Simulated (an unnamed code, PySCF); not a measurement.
The pair A = HCl (SMILES Cl) (first 2 atoms), B = PH3 (SMILES P); geometry from B3LYP-D3(BJ)/def2-TZVP.
(charge 0, multiplicity 1):
```xyz
6

Cl     0.43621    -0.61607    -0.34371
H      0.24392     0.36086    -1.15171
P      0.04043     0.05544     3.26340
H     -0.22082     0.80297     4.44208
H      0.89413     1.04675     2.71766
H     -1.10658     0.54708     2.59111
```

Correlated levels freeze the cores. CBS(a, b) extrapolates the correlation energy as X⁻³ and adds the Hartree–Fock energy of set b. MP2 and its Hartree–Fock in aug-cc-pV(Q+d)Z are density fitted.

Codes used: unnamed code (Gaussian orbitals); PySCF for the dispersion terms.

In this arrangement Cl faces P and the hydrogen of HCl points away from PH3, so it is not the hydrogen-bonded complex. The monomers are drawn apart, rigid and with this orientation kept, along the line of their centres of mass. Counterpoise-corrected interaction energies (kcal/mol):

```
level                                                                 R = 5.196 Å  R = 6.672 Å
--------------------------------------------------------------------  -----------  -----------
PBE-D3(BJ)/def2-TZVPPD                                                    -0.2561      -0.0384
wB97M-V/def2-TZVPPD                                                       -0.1966      -0.0339
MP2/CBS(aug-cc-pV(T+d)Z, aug-cc-pV(Q+d)Z) + ΔCCSD(T)/aug-cc-pV(T+d)Z      -0.1967      -0.0337
```

Task: R is the distance of the centres of mass. Find the local exponent m of E ∝ R⁻ᵐ between the two points.

Result: 
m = ln(E₁/E₂)/ln(R₂/R₁): PBE-D3(BJ)/def2-TZVPPD 7.6; wB97M-V/def2-TZVPPD 7.0; MP2/CBS(aug-cc-pV(T+d)Z, aug-cc-pV(Q+d)Z) + ΔCCSD(T)/aug-cc-pV(T+d)Z 7.1. For scale, two fixed dipoles give m = 3, dipole and quadrupole 4, quadrupoles 5, and dispersion or dipole-induced dipole 6 at long range; at these distances several terms mix, and what is left of overlap and damping shifts m, so it need not match one of them.

The unnamed code is an electronic-structure program.
